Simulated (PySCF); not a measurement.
Computed vibrations of [Eu(CO3)]+

[Eu(CO3)]+ (singlet in the valence; each metal's 4f electrons, 6 of them, lie in its core potential, out of spins and levels). PySCF 2.14.0, RKS PBE0, Eu lcecp-1-SVP with ECP52, O def2-SVP, C def2-SVP; non-relativistic Hamiltonian with scalar-relativistic core potentials where named; density fitting; no spin-orbit coupling. Central differences of gradients.

```xyz
5

Eu    0.0000    0.0000   -0.6812
O     1.0990    0.0000    1.0352
O    -1.0990    0.0000    1.0352
C     0.0000    0.0000    1.8679
O     0.0000    0.0000    3.0413
```

Run from Python with OMP_NUM_THREADS=2. Where DIIS fails, smearing, a level shift and second-order steps follow.
It took 44 s on 2 threads of Arm Neoverse V1 (shared host).

Question: What are the harmonic wavenumbers and infrared intensities?

Answer: Modes are labelled in C2v; negative numbers are unstable modes, those under 60 cm⁻¹ near the noise; a finer grid moves soft modes by up to 10 cm⁻¹.
| cm⁻¹ | km/mol | symmetry |
| --- | --- | --- |
| 130 | 7.0 | b1 |
| 357 | 2.2 | b2 |
| 402 | 32.7 | a1 |
| 636 | 3.4 | b2 |
| 798 | 32.9 | b1 |
| 812 | 119.8 | a1 |
| 945 | 117.2 | a1 |
| 1026 | 232.7 | b2 |
| 2015 | 575.7 | a1 |

Question: Is this a minimum?

Answer: Yes. Ideal gas at 298.15 K and 1 bar: S = 322.9 J/(mol K), Cp = 66.7 J/(mol K), H − H(0 K) = 14.4 kJ/mol (rigid rotor, harmonic modes, spin degeneracy alone, that of the 4f electrons in the core included).

An lcecp potential fixes the number of 4f electrons, so in runs with it no electron can move into or out of that shell.
